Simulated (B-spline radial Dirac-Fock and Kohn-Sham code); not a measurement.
Form factor and incoherent scattering function of Rn⁵¹⁺

System: Rn⁵¹⁺, [Ar] 3d10 4s2 4p5.

Input of the calculation (task.json; shells as n, l, electrons):

```json
{"items": [{
  "Z": 86,
  "q": 51,
  "cfg": [[1, 0, 2], [2, 0, 2], [2, 1, 6], [3, 0, 2], [3, 1, 6], [3, 2, 10], [4, 0, 2], [4, 1, 5]],
  "A": 222,
  "rrms": 5.6915,
  "do": ["scatter"],
  "s": [0.0, 0.05, 0.1, 0.15, 0.2, 0.25, 0.3, 0.35, 0.4, 0.45, 0.5, 0.6, 0.7, 0.8, 0.9, 1.0, 1.1, 1.2, 1.4, 1.6, 1.8, 2.0, 2.5, 3.0, 3.5, 4.0, 5.0, 6.0],
  "pz": [0, 0.1, 0.14, 0.2, 0.29, 0.42, 0.6, 0.86, 1.2, 1.8, 2.5, 3.6, 5.1, 7.4, 11.0, 15.0, 22.0, 31.0, 44.0, 63.0, 90.0],
  "hv_scatter": [2000, 5000, 8047.8, 10000, 20000, 50000, 100000, 500000]
}]}
```

Run with: `python xray_run.py task.json out`

Model: relativistic Hartree-Fock (Dirac-Fock) wave functions, averaged over the configuration. Program: a radial B-spline solver. f₀ is the Fourier transform of the spherical electron density, S the Waller-Hartree incoherent function, and s = sin θ/λ.

```
s (Å⁻¹)      f₀       S
      0  35.000   0.000
   0.05  34.974   0.026
    0.1  34.898   0.103
   0.15  34.772   0.229
    0.2  34.596   0.404
   0.25  34.373   0.625
    0.3  34.103   0.888
   0.35  33.790   1.190
    0.4  33.435   1.527
   0.45  33.042   1.894
    0.5  32.613   2.289
    0.6  31.659   3.141
    0.7  30.601   4.050
    0.8  29.466   4.989
    0.9  28.280   5.936
      1  27.069   6.873
    1.1  25.856   7.791
    1.2  24.660   8.681
    1.4  22.378  10.368
    1.6  20.307  11.919
    1.8  18.473  13.333
      2  16.865  14.612
    2.5  13.615  17.325
      3  11.072  19.585
    3.5   9.027  21.564
      4   7.464  23.298
      5   5.617  26.082
      6   4.747  28.096
```

f₀ starts at the number of electrons, 35, and has fallen to half at s ≈ 1.92 Å⁻¹. The sum of ⟨r²⟩ over the electrons is 1.385 bohr².
